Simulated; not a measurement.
Reactions of `FC(Br)=CBr`.

Computed with an electronic-structure code on PBE0-D4/def2-TZVP structures; ΔE is electronic, products minus reactants. CCSD(T)/CBS adds triple-zeta CCSD(T) − MP2 to the extrapolated MP2 energy (def2 sets, frozen cores). This one scheme is used for every species, atoms too. For atomizations the MP2-based limit and the directly extrapolated one differ by several kJ/mol either way, and by 10 to 25 for some Ge, Se and Sn compounds, so smaller differences from it don't rank the levels. Double bonds are as drawn, so ΔE can hold a change between cis and trans. Functionals use def2-TZVPP. Open shells (•) are unrestricted, without spin–orbit coupling. Spin–orbit coupling would lower the free atoms: a little for C, F; clearly for Br. For Br outer-core shells are correlated without core-valence functions, so the limit isn't a true one: a few kJ/mol of doubt a bond, and 10 to 20 or more in all where bonds break to atoms. Scalar relativity is left out up to krypton. Each species was taken in one conformer, which may not be the lowest.

```
                                   reaction  r2SCAN-D4 (eV)  CCSD/CBS(def2) (eV)  ωB97M-V (eV)  PBE0-D4 (eV)  CCSD(T)/CBS(def2) (eV)
 `F/C(Br)=C\Br` + H₂O → `O/C(F)=C\Br` + HBr           -0.34                -0.24         -0.34         -0.34                   -0.21
     `F/C(Br)=C\Br` + H₂ → `C=C(F)Br` + HBr           -0.85                -0.96         -0.91         -0.87                   -0.89
    `F/C(Br)=C\Br` + H₂ → `Br/C=C\Br` + H–F           -0.96                -1.24         -1.04         -1.07                   -1.21
     `F/C(Br)=C\Br` + H₂ → `F/C=C/Br` + HBr           -0.74                -0.91         -0.83         -0.79                   -0.83
    `F/C(Br)=C\Br` → 2 Br• + 2 C• + F• + H•           22.12                21.18         21.76         22.22                   21.84
`F/C(Br)=C\Br` + HCl → `F/C(Br)=C/Cl` + HBr            0.08                 0.11          0.08          0.08                    0.11
```

Largest T1 diagnostic: 0.011, for `O/C(F)=C\Br`.

Wall-clock times of runs on species here (2 to 7 atoms): PBE0-D4/def2-TZVPP single point (11 runs), 0.05 to 4.7 s each on 2 to 4 threads; r2SCAN-D4/def2-TZVPP single point (11 runs), 0.2 to 7 s each on 2 to 4 threads; CCSD(T)/def2-TZVPP single point (11 runs), 0.1 s to 1.9 min each on 2 to 4 threads, plus one NVIDIA H100 GPU for 2 of the runs; PBE0-D4/def2-TZVP relaxation (11 runs), 0.15 to 34 s each on 2 to 4 threads. They ran on various AMD EPYC, Arm Neoverse and Intel Xeon processors (where recorded). Some hosts and some GPUs were shared, so the times are rough. The program was a development build.
